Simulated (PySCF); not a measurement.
Two species compared at the same levels of theory.

First species: C₆H₄FPS₂.
Atom-mapped SMILES: `[F:1][C:2]1=[CH:3][P@:4]1(=[S:5])[c:6]1[cH:7][cH:8][cH:9][s:10]1` (hydrogens: H11 on C3; H12 on C7; H13 on C8; H14 on C9)

Second species: C6H13OPS.
Numbering: `[CH3:1][O:2][C@@H:3]1[CH2:4][CH2:5][CH2:6][P@:7]1([CH3:8])=[S:9]` (hydrogens: H10, H11, H12 on C1; H13 on C3; H14, H15 on C4; H16, H17 on C5; H18, H19 on C6; H20, H21, H22 on C8)

Levels: PBE0/pcSseg-1 for HOMO energy, LUMO energy and HOMO–LUMO gap. Geometries: GFN2-xTB. Each species is one conformer at its optimised geometry, gas phase, non-relativistic unless stated; the electronic structure was computed with PySCF and density fitting.

Dipoles, sizes and rotational constants follow the conformer. The torsions of the flexible species, by atom-mapped SMILES:
- `[F:1][C:2]1=[CH:3][P@:4]1(=[S:5])[c:6]1[cH:7][cH:8][cH:9][s:10]1`: C3–P4–C6–C7 159°

The conformers of `CO[C@@H]1CCC[P@]1(C)=S` aren't listed.

```
     property  column X  column Y
  HOMO energy  -6.17 eV  -7.01 eV
  LUMO energy   0.66 eV  -1.80 eV
HOMO–LUMO gap   6.83 eV   5.21 eV
```

Q: Which column belongs to which species?

A: Column X is the second species and column Y the first. The first has 14 atoms and 96 electrons, the second 22 and 88.

Q: How does each property change from the first species to the second?

A: HOMO energy +0.84 eV; LUMO energy +2.46 eV; HOMO–LUMO gap +1.62 eV.

Timing: of two timed runs behind this (PBE0/pcSseg-1 NMR shielding; inputs of 14 to 22 atoms), the shorter took 49 s of wall time and the longer 1.9 min, on one thread of Arm Neoverse V2 (where recorded). Some hosts were shared, so the times are rough.
